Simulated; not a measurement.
Isolated molecules relaxed with PBE0-D4/def2-TZVP; ΔE leaves out vibrations. CBS: MP2 limit from def2 TZ/QZ plus the TZ coupled-cluster correction, frozen cores. This one scheme is used for every species. Functionals use def2-TZVPP. HSE06 is defined as in plane-wave codes. Each species was taken in one conformer, which may not be the lowest.

`N=C[SiH2]N` + NH₃ → `N[SiH2]N` + `C=N`  (ligand exchange at the Si–C bond)

```csv
level,ΔE (eV)
r2SCAN0-D4,-0.73
PBE-QIDH,-0.73
HSE06,-0.69
MP2/def2-QZVPP,-0.74
```

Problem. What does CCSD(T)/CBS give? (Best estimate.)

Solution. The calculation gave: -0.72 eV. The listed levels differ from it by -0.01, -0.01, 0.03, -0.02 eV.

Largest T1 diagnostic among the species: 0.012.

Leaving LDA and LC-ωPBE aside and taking each functional with its dispersion term where it has one, the values, not all of them listed here, spread over 0.16 eV, from BHLYP-D4 to revPBE-D4. LDA lies −0.04 eV from PBE without D4. From BLYP to BHLYP (50 % exact exchange), in def2-TZVPP and without D4, ΔE moves by −0.10 eV. At CCSD(T), def2-SVP lies +0.05 eV from the extrapolated value and def2-TZVPP +0.01 eV.

CCSD(T)/CBS has its own doubt, a few kJ/mol and more with outer-core shells, so smaller differences from it don't rank the levels.

Wall-clock times of runs on species here (4 to 10 atoms): revPBE-D4/def2-TZVPP single point (4 runs), 0.56 to 2.3 s each; PBE0-D4/def2-TZVP vibrational analysis (4 runs), 7.5 s to 2.3 min each. They ran on 2 threads of AMD EPYC 7R13 or Arm Neoverse V2 (where recorded). Some hosts were shared, and the program was a development build.
